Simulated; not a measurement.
IK, charge -1, doublet, at the geometry of the source list (a state made from the parent by changing its charge; the spin is typed, not shown lowest) (all electrons, no relativity) (a gas-phase anion, which may not be bound at this level).

Here is a job for the program.
Input:
```yaml
crystal:
  periodic: [false, false, false]
  atoms:
    - {symbol: K, position_ang: [-1.05890000, -0.75220000, -0.90220000]}
    - {symbol: I, position_ang: [1.05890000, 0.75220000, 0.90220000]}
basis:
  gaussian:
    orbitals: 6-311G__.json
hamiltonian:
  xc: pbe
total_charge: -1
magnetization: {spin_polarized: true, initial_magnetization: 1}
```
The basis file holds 6-311G** in the JSON format of the Basis Set Exchange.

**Question.** What is the computed <S^2> (PBE/6-311G**)?

**Answer.** 0.750

**Question.** What number of basis functions does PBE/6-311G** give?

**Answer.** 101

**Question.** What total energy does PBE/6-311G** give?

**Answer.** -7518.7363 Eh

A gas-phase anion may not be bound at this level; its values then depend on the basis.
